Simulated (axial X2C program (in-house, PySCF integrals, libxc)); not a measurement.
Spin–orbit effects down a group: molecules with Cl, MP2

Calculated with an axial X2C code built on PySCF integrals, spin-free (one-electron X2C) or two-component (2c: spin–orbit coupling with atomic mean-field Coulomb and Gaunt terms, which also bring small scalar terms), in Dyall basis sets with cores contracted in-house; open shells are unrestricted.

Basis sets: At dyall-cv3z, Br dyall-cv3z, Cl dyall-av3z, I dyall-cv3z, Ts dyall-cv3z. Frozen shells (counts by l): BrCl Br 3s2p1d, Cl 2s1p, 14 electrons correlated; ICl I 4s3p2d, Cl 2s1p, 14 electrons correlated; AtCl At 5s4p3d1f, Cl 2s1p, 14 electrons correlated; TsCl Ts 6s5p3d2f, Cl 2s1p, 24 electrons correlated. Where the outer core of a metal is frozen, bonds come out longer and ionisation energies lower. Frozen cores can differ along the series, which adds to the trend.

```tsv
molecule	spin-free state	Re (Å)	ωe (cm⁻¹)	De (eV)	2c state	Re 2c (Å)	ωe 2c (cm⁻¹)	De 2c (eV)
BrCl	M_S = 0, Λ = 0	2.140	458.1	2.37	Ω = 0	2.142	455.8	2.20
ICl	M_S = 0, Λ = 0	2.323	402.9	2.39	Ω = 0	2.333	393.0	2.13
AtCl	M_S = 0, Λ = 0	2.417	370.6	2.32	Ω = 0	2.478	328.8	1.97
TsCl	M_S = 0, Λ = 0	2.506	356.1	2.40	Ω = 0	2.647	294.5	2.42
```

Each entry is the lowest single determinant of a limited PBE0 search at one distance. De goes to single-determinant-based atoms at the same level (for ions the charge split of lowest energy) and is withheld (n/a) where an atom does not fit its ground term or J level. Main or longest-lived isotopes.

Time and hardware: 8 timed runs behind this (inputs of 2 atoms) took 1.9 to 14 s of wall time each (median 6.7 s), on one thread of various Arm Neoverse and Intel Xeon processors. The hosts were shared with other jobs, which can slow a run.
